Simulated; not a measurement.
Values are calculated unless marked as measured or tabulated.
Lr3+, configuration [Rn] 5f14.

Code: a radial shooting solver on a logarithmic mesh with Libxc functionals. Model: scalar-relativistic Kohn-Sham, LDA (Slater exchange, Perdew-Wang correlation), spin-polarised, spherical densities, finite nucleus; Fermi nuclear charge, rms radius 5.95 fm (estimated from 0.836 A^(1/3) + 0.57 fm).

Energy parts (hartree):
total: -37472.6602
kinetic: 46561.9841
electron-nucleus: -97091.2709
Hartree: 13620.3657
exchange-correlation: -563.7390

Orbitals (lengths in bohr, moments of r in powers of bohr; r(max) is where P^2 peaks; r(90%) holds 90 % of the orbital's charge):
orbital  occ.  eigenvalue (hartree)    r(max)      <r>  r(90%)   <1/r>
1s          2             -5647.044  0.006499  0.01143  0.0215   152.9
2s          2             -1105.759   0.04018  0.04793  0.0754   36.12
2p          6             -876.5175   0.03567  0.04634  0.0761   27.98
3s          2             -289.5647    0.1148   0.1242   0.183   13.13
3p          6             -227.5008    0.1206   0.1312   0.196   10.89
3d         10             -182.7803   0.09920   0.1202   0.186   9.951
4s          2             -79.07018    0.2544   0.2660   0.380   5.760
4p          6             -58.89666    0.2779   0.2919   0.421   4.886
4d         10             -41.86424    0.2803   0.3014   0.444   4.400
4f         14             -24.96198    0.2383   0.2898   0.443   4.059
5s          2             -19.24579    0.5139   0.5349   0.753   2.691
5p          6             -12.68951    0.5786   0.6101   0.866   2.263
5d         10              -6.76326    0.6429   0.7020    1.02   1.905
6s          2              -3.56307     1.070    1.171    1.66   1.139
6p          6              -2.04997     1.312    1.485    2.14  0.8698
5f         14              -1.39114    0.7630   0.9824    1.56   1.352

The highest occupied level is 5f at -37.855 eV. The density falls to 0.001 e/bohr^3 at r = 3.21 bohr.

The run behind this needed 0.35 s on one thread (processor not recorded).
